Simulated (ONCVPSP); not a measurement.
**Building the ONCV potential for Cr (Z = 24) (LDA (Perdew-Zunger), scalar-relativistic).**

Input for ONCVPSP 4.0.1:

```
# ATOM AND REFERENCE CONFIGURATION
# atsym  z   nc   nv     iexc    psfile
  Cr 24.00    3    4        3      upf
#
#   n    l    f
    1    0    2.00
    2    0    2.00
    2    1    6.00
    3    0    2.00
    3    1    6.00
    3    2    5.00
    4    0    1.00
#
# PSEUDOPOTENTIAL AND OPTIMIZATION
# lmax
    2
#
#   l,   rc,      ep,       ncon, nbas, qcut
    0    1.70    0.00    3    6    5.80
    1    1.15    0.00    3    6   12.30
    2    1.25    0.00    5    9   15.20
#
# LOCAL POTENTIAL
# lloc, lpopt,  rc(5),   dvloc0
    4    4    0.85   -1.00
#
# VANDERBILT-KLEINMAN-BYLANDER PROJECTORs
# l, nproj, debl
    0    2    2.50
    1    3    1.20
    2    2    0.40
#
# MODEL CORE CHARGE
# icmod, fcfact, rcfact
    4    0.35    0.00
#
# LOG DERIVATIVE ANALYSIS
# epsh1, epsh2, depsh
   -4.00    5.00    0.02
#
# OUTPUT GRID
# rlmax, drl
    6.00    0.01
#
# TEST CONFIGURATIONS
# ncnf
    4
# nvcnf
#   n    l    f
    4
    3    0    2.00
    3    1    6.00
    3    2    5.00
    4    0    0.00
#
    4
    3    0    2.00
    3    1    6.00
    3    2    4.00
    4    0    0.00
#
    4
    3    0    2.00
    3    1    6.00
    3    2    3.00
    4    0    0.00
#
    4
    3    0    2.00
    3    1    6.00
    3    2    5.50
    4    0    0.50
#
```

Command:

```bash
oncvpsp.x < Cr.dat > Cr.out
```

Resulting log (shortened: citation, most of the input echo, consistency checks and plot data are left out):

```
ONCVPSP  (Optimized Norm-Conservinng Vanderbilt PSeudopotential)
scalar-relativistic version 4.0.1

#   n    l    f        energy (Ha)
    1    0    2.00    -2.1559853E+02
    2    0    2.00    -2.4455975E+01
    2    1    6.00    -2.0591106E+01
    3    0    2.00    -2.7032755E+00
    3    1    6.00    -1.6665266E+00
    3    2    5.00    -1.1505606E-01
    4    0    1.00    -1.5429491E-01

Reference configufation results
  iterations    37
  all-electron total energy (Ha)   -1.04847765D+03

Begin loop to  construct optimized pseudo wave functions
and semi-local pseudopoentials for all angular momenta

Calculating optimized projector #   1

 for l=   0

    Fraction of norm inside rc  0.974325
    Optimizing pswf for qcut=   5.80 a_B^-1,  ecut=  16.82 Ha
    Residual kinetic energy error=  1.97D-06 Ha

    Energy error per electron        Cutoff
         Ha          eV             Ha
         0.01000     0.27211        7.72
         0.00100     0.02721       10.19
         0.00010     0.00272       12.32
         0.00001     0.00027       14.20

Calculating optimized projector #   2

 for l=   0

    Fraction of norm inside rc  0.060178
    Optimizing pswf for qcut=   5.80 a_B^-1,  ecut=  16.82 Ha
    Residual kinetic energy error=  1.37D-05 Ha

    Energy error per electron        Cutoff
         Ha          eV             Ha
         0.01000     0.27211        5.18
         0.00100     0.02721        7.61
         0.00010     0.00272        9.67
         0.00001     0.00027       18.57

WARNING wellstate: negative energy specified for n= 4 l=  1
WARNING scattering state with energy  0.25000000
WARNING will be used for the first projector

   Wellstate for l =  1  n =  4
     eigenvalue =   0.2500
     asymptotic potential =   0.7500
     half-point radius =  3.6831

   Wellstate for l =  1  n =  5
     eigenvalue =   1.4500
     asymptotic potential =   1.9500
     half-point radius =  3.6592

Calculating optimized projector #   1

 for l=   1

    Fraction of norm inside rc  0.726484
    Optimizing pswf for qcut=  12.29 a_B^-1,  ecut=  75.54 Ha
    Residual kinetic energy error=  4.22D-07 Ha

    Energy error per electron        Cutoff
         Ha          eV             Ha
         0.01000     0.27211       19.37
         0.00100     0.02721       27.29
         0.00010     0.00272       51.32
         0.00001     0.00027       61.56

Calculating optimized projector #   2

 for l=   1

    Fraction of norm inside rc  0.055753
    Optimizing pswf for qcut=  12.29 a_B^-1,  ecut=  75.54 Ha
    Residual kinetic energy error=  4.14D-08 Ha

    Energy error per electron        Cutoff
         Ha          eV             Ha
         0.01000     0.27211       15.20
         0.00100     0.02721       21.49
         0.00010     0.00272       41.42
         0.00001     0.00027       55.87

Calculating optimized projector #   3

 for l=   1

    Fraction of norm inside rc  0.045868
    Optimizing pswf for qcut=  12.29 a_B^-1,  ecut=  75.54 Ha
    Residual kinetic energy error=  6.93D-08 Ha

    Energy error per electron        Cutoff
         Ha          eV             Ha
         0.01000     0.27211       16.24
         0.00100     0.02721       22.50
         0.00010     0.00272       44.41
         0.00001     0.00027       58.01

   Wellstate for l =  2  n =  4
     eigenvalue =   0.2849
     asymptotic potential =   0.7849
     half-point radius =  6.9692

Calculating optimized projector #   1

 for l=   2

    Fraction of norm inside rc  0.506214
    Optimizing pswf for qcut=  15.21 a_B^-1,  ecut= 115.61 Ha
    Residual kinetic energy error=  4.72D-06 Ha

    Energy error per electron        Cutoff
         Ha          eV             Ha
         0.01000     0.27211       56.91
         0.00100     0.02721       71.97
         0.00010     0.00272       84.57
         0.00001     0.00027       97.24

Calculating optimized projector #   2

 for l=   2

    Fraction of norm inside rc  0.081060
    Optimizing pswf for qcut=  15.21 a_B^-1,  ecut= 115.61 Ha
    Residual kinetic energy error=  2.47D-09 Ha

    Energy error per electron        Cutoff
         Ha          eV             Ha
         0.01000     0.27211       45.34
         0.00100     0.02721       62.59
         0.00010     0.00272       76.94
         0.00001     0.00027       88.75

Construct Vanderbilt / Kleinmman-Bylander projectors

B matrix Hermiticity error, ll=   0
   1   2    1.8282E-04

  Orthonormal projector coefficients  8.5068E+00  1.3679E+00

B matrix Hermiticity error, ll=   1
   1   2    1.8411E-04
   1   3   -3.0169E-04
   2   3    4.2248E-05

  Orthonormal projector coefficients  6.9949E+00  1.8485E+00  2.1174E-01

B matrix Hermiticity error, ll=   2
   1   2    2.4662E-05

  Orthonormal projector coefficients -1.0712E+01 -1.9297E+00

Model core correction analysis
  based on d2Exc/dn_idn_j

d2excae - all-electron derivatives

   -3.945135D-02   -3.655371D-02   -2.350637D-02   -2.092287D-03
   -3.655381D-02   -3.476198D-02   -2.328483D-02   -2.652778D-03
   -2.350668D-02   -2.328508D-02   -2.079432D-02   -1.006281D-02
   -2.092245D-03   -2.652606D-03   -1.005748D-02   -3.070912D-02

d2excps - pseudofunction derivatives with no core correction

   -4.932559D-02   -3.954063D-02   -2.650750D-02   -2.824858D-03
   -3.954163D-02   -3.800010D-02   -2.635834D-02   -2.780861D-03
   -2.650856D-02   -2.635866D-02   -2.254630D-02   -1.018954D-02
   -2.825089D-03   -2.780690D-03   -1.018420D-02   -3.075835D-02

rms 2nd derivative error    3.230293E-03

rmatch, rhocmatch    0.4598   30.4652

Coarse scan for minimum error
  matrix elements: rms 2nd-derivative errors (mHa)
  column index : amplitude prefactor to rhocmatch
  row index : scale prefactor to rmatch

         1.500  2.000  2.500  3.000  3.500  4.000  4.500  5.000  5.500  6.000

  1.0    2.343  2.188  2.059  1.950  1.855  1.772  1.697  1.631  1.571  1.517
  1.1    2.151  1.961  1.805  1.673  1.560  1.463  1.378  1.303  1.239  1.182
  1.2    1.939  1.713  1.529  1.377  1.251  1.147  1.062  0.995  0.945  0.909
  1.3    1.709  1.446  1.239  1.077  0.957  0.876  0.831  0.818  0.832  0.866
  1.4    1.463  1.169  0.958  0.826  0.772  0.787  0.852  0.945  1.052  1.166
  1.5    1.208  0.907  0.752  0.748  0.851  1.007  1.180  1.355  1.527  1.692
  1.6    0.959  0.724  0.755  0.951  1.197  1.448  1.690  1.919  2.136  2.340
  1.7    0.759  0.738  1.012  1.353  1.689  2.004  2.298  2.571  2.825  3.063
  1.8    0.691  0.979  1.422  1.857  2.259  2.628  2.967  3.280  3.569  3.839
  1.9    0.824  1.355  1.910  2.419  2.880  3.298  3.679  4.029  4.352  4.651

Nelder-Mead iteration
 converged in   7 steps
amplitude prefactor, scale prefactor
    1.4590    1.7941

Optimized Teter model core charge

d2excps - pseudofunction derivatives with core correction

   -4.004768D-02   -3.519431D-02   -2.379503D-02   -2.275158D-03
   -3.519464D-02   -3.508467D-02   -2.448781D-02   -2.552071D-03
   -2.379561D-02   -2.448804D-02   -2.133399D-02   -1.004737D-02
   -2.275145D-03   -2.551885D-03   -1.004203D-02   -3.072461D-02

rms 2nd derivative error    6.889875E-04

Pseudoatom total energy  -87.425738

Diagnostic tests using Vanderbilt-Kleinman-Bylander pseudopotentials
  1 or more projectors used as specified by nproj input data

   l    rcore       rmatch      e in        delta e   norm test  slope test

   0   1.7042775   1.7560230  -2.7032755   0.0000058   1.0001596   1.0001435
   0   1.7042775   1.7560230  -0.1542949   0.0000048   1.0000436   1.0000055

   1   1.1552382   1.1903138  -1.6665266  -0.0000178   1.0001285   1.0001571
   1   1.1552382   1.1903138   0.2500000   0.0000104   1.0002992   1.0002992
   1   1.1552382   1.1903138   1.4500000   0.0000343   1.0003718   1.0003718

   2   1.2561552   1.2942948  -0.1150561   0.0000014   1.0000736   1.0000626
   2   1.2561552   1.2942948   0.2849439  -0.0000033   1.0001662   1.0001662

 Testing for bound ghosts
   n   l    E NL Schr. Eq   E Basis Diag.   E Cutoff

   1   0       -2.703270       -2.703165     44.40
   2   0       -0.154290       -0.092565     44.40

   2   1       -1.666544       -1.665729    166.63

   3   2       -0.115055       -0.090510    280.50

 Testing for highly-localized positive-energy ghosts
       l    <radius>/rc     E Basis Diag.   E Cutoff

Test configuration 0

   n   l     f        eae           eps        diff
   1   0  2.0000 -215.59853246
   2   0  2.0000  -24.45597452
   2   1  6.0000  -20.59110552
   3   0  2.0000   -2.70327550   -2.70326968    5.81D-06
   3   1  6.0000   -1.66652664   -1.66654444   -1.78D-05
   3   2  5.0000   -0.11505606   -0.11505467    1.38D-06
   4   0  1.0000   -0.15429491   -0.15429012    4.79D-06

    Total energies and differences
      AE_ref= -1.04847765D+03  AE_tst= -1.04847765D+03  dif=  0.00D+00
      PS_ref= -8.74257377D+01  PS_tst= -8.74257377D+01  dif=  2.84D-14
      PSP excitation error= -2.84D-14

Test configuration 1

   n   l     f        eae           eps        diff
   1   0  2.0000 -215.86007584
   2   0  2.0000  -24.70777639
   2   1  6.0000  -20.84379166
   3   0  2.0000   -2.96327473   -2.96280423    4.70D-04
   3   1  6.0000   -1.92781314   -1.92765071    1.62D-04
   3   2  5.0000   -0.37346507   -0.37350854   -4.35D-05

    Total energies and differences
      AE_ref= -1.04847765D+03  AE_tst= -1.04821523D+03  dif=  2.62D-01
      PS_ref= -8.74257377D+01  PS_tst= -8.71633433D+01  dif=  2.62D-01
      PSP excitation error=  2.45D-05

Test configuration 2

   n   l     f        eae           eps        diff
   1   0  2.0000 -216.38539319
   2   0  2.0000  -25.24832620
   2   1  6.0000  -21.38272463
   3   0  2.0000   -3.48327887   -3.48466869   -1.39D-03
   3   1  6.0000   -2.44157331   -2.44184140   -2.68D-04
   3   2  4.0000   -0.85044181   -0.85042090    2.09D-05

    Total energies and differences
      AE_ref= -1.04847765D+03  AE_tst= -1.04761464D+03  dif=  8.63D-01
      PS_ref= -8.74257377D+01  PS_tst= -8.65626964D+01  dif=  8.63D-01
      PSP excitation error= -2.62D-05

Test configuration 3

psatom: WARNING lschvkbb convergence error n,l,iter=   3   2   3
ea(ii),et,emin,emax -1.150547E-01 -1.265601E-01 -1.265601E-01 -1.265601E-01
run_config: WARNING for fully non-local PS atom, stg. 1
 WARNING no output for configuration 4

Test configuration 4

psatom: WARNING lschvkbb convergence error n,l,iter=   3   2  40
ea(ii),et,emin,emax -8.260099E-02 -9.086109E-02 -9.086109E-02 -9.086109E-02
run_config: WARNING for fully non-local PS atom, stg. 1
 WARNING no output for configuration 5
```

The run took about 4.6 s on one core of a shared server CPU.
